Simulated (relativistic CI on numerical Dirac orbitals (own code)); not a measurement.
## Energy levels of Fl103+

Calculated at this level of theory: Dirac-Coulomb-Breit CI, separate exchange-only KLI orbitals for each configuration, model QED (radiative potential, 1s self-energy scaled to tabulated hydrogen-like ionisation energies up to Z = 110 and extrapolated), unscaled Slater integrals (own radial code, finite nucleus).

Configurations in the expansion (outside the closed core [Ne]): 3s, 3p, 3d, 4s, 4p, 4d, 4f, 5s, 5p, 5d, 5f, 5g, 6s, 6p, 6d, 7s, 7p. Levels of other configurations are missing.

The lowest level is 3s ²S1/2, with 100 % of that term; Hund's rules for 3s give ²S with J = 1/2, in agreement.

| No. | Configuration | Term | J | E (eV) | % | Landé g | Lifetime (s) | jj configuration (%) |
| --- | --- | --- | --- | --- | --- | --- | --- | --- |
| 1 | 3s | ²S | 1/2 | 0.0 | 100 | 1.946 |  | 3s (100) |
| 2 | 3p | ²P° | 1/2 | 303.3 | 100 | 0.609 | 1.21e-11 | 3p1/2 (100) |
| 3 | 3p | ²P° | 3/2 | 3717.9 | 100 | 1.296 | 5.45e-15 | 3p3/2 (100) |
| 4 | 3d | ²D | 3/2 | 4036.0 | 100 | 0.762 | 7.11e-15 | 3d3/2 (100) |
| 5 | 3d | ²D | 5/2 | 4644.3 | 100 | 1.166 | 3.20e-13 | 3d5/2 (100) |
| 6 | 4s | ²S | 1/2 | 10047.0 | 100 | 1.972 | 1.44e-15 | 4s (100) |
| 7 | 4p | ²P° | 1/2 | 10167.9 | 100 | 0.636 | 1.19e-15 | 4p1/2 (100) |
| 8 | 4p | ²P° | 3/2 | 11555.3 | 100 | 1.313 | 5.29e-15 | 4p3/2 (100) |
| 9 | 4d | ²D | 3/2 | 11675.3 | 100 | 0.779 | 1.67e-15 | 4d3/2 (100) |
| 10 | 4d | ²D | 5/2 | 11938.4 | 100 | 1.181 | 1.24e-15 | 4d5/2 (100) |
| 11 | 4f | ²F° | 5/2 | 11991.3 | 100 | 0.838 | 5.64e-16 | 4f5/2 (100) |
| 12 | 4f | ²F° | 7/2 | 12107.1 | 100 | 1.125 | 6.09e-16 | 4f7/2 (100) |
| 13 | 5s | ²S | 1/2 | 14404.8 | 100 | 1.984 | 1.95e-15 | 5s (100) |
| 14 | 5p | ²P° | 1/2 | 14463.9 | 100 | 0.647 | 1.57e-15 | 5p1/2 (100) |
| 15 | 5p | ²P° | 3/2 | 15154.3 | 100 | 1.321 | 6.28e-15 | 5p3/2 (100) |
| 16 | 5d | ²D | 3/2 | 15212.7 | 100 | 0.786 | 2.15e-15 | 5d3/2 (100) |
| 17 | 5d | ²D | 5/2 | 15348.2 | 100 | 1.188 | 1.69e-15 | 5d5/2 (100) |
| 18 | 5f | ²F° | 5/2 | 15374.9 | 100 | 0.845 | 1.07e-15 | 5f5/2 (100) |
| 19 | 5f | ²F° | 7/2 | 15434.7 | 100 | 1.131 | 1.16e-15 | 5f7/2 (100) |
| 20 | 5g | ²G | 7/2 | 15438.0 | 100 | 0.877 | 1.89e-15 | 5g7/2 (100) |
| 21 | 5g | ²G | 9/2 | 15472.9 | 100 | 1.100 | 1.95e-15 | 5g9/2 (100) |
| 22 | 6s | ²S | 1/2 | 16668.3 | 100 | 1.990 | 2.88e-15 | 6s (100) |
| 23 | 6p | ²P° | 1/2 | 16701.2 | 100 | 0.653 | 2.30e-15 | 6p1/2 (100) |
| 24 | 6p | ²P° | 3/2 | 17092.3 | 100 | 1.325 | 8.25e-15 | 6p3/2 (100) |
| 25 | 6d | ²D | 3/2 | 17125.1 | 100 | 0.790 | 3.05e-15 | 6d3/2 (100) |
| 26 | 6d | ²D | 5/2 | 17203.6 | 100 | 1.192 | 2.50e-15 | 6d5/2 (100) |
| 27 | 7s | ²S | 1/2 | 17989.4 | 100 | 1.993 | 4.24e-15 | 7s (100) |
| 28 | 7p | ²P° | 1/2 | 18009.6 | 100 | 0.657 | 3.44e-15 | 7p1/2 (100) |
| 29 | 7p | ²P° | 3/2 | 18251.8 | 100 | 1.327 | 1.13e-14 | 7p3/2 (100) |

Energies count from the lowest computed level; ° marks odd parity; lifetimes are radiative, by E1, M1, E2, M2 decay to levels of this space only. Filled j subshells are mostly left out of the jj labels.

The mean weight of the leading LS term, summed over parents, in these 29 levels is 100 %, and that of the leading jj configuration (from the same eigenvectors) 100 %.

At this charge energies of transitions that change n are usually good to better than 1 %, and those within a shell (Δn = 0) to a few per cent.

Cost: the run behind this took 0.99 s (wall time) on one thread (processor not recorded).
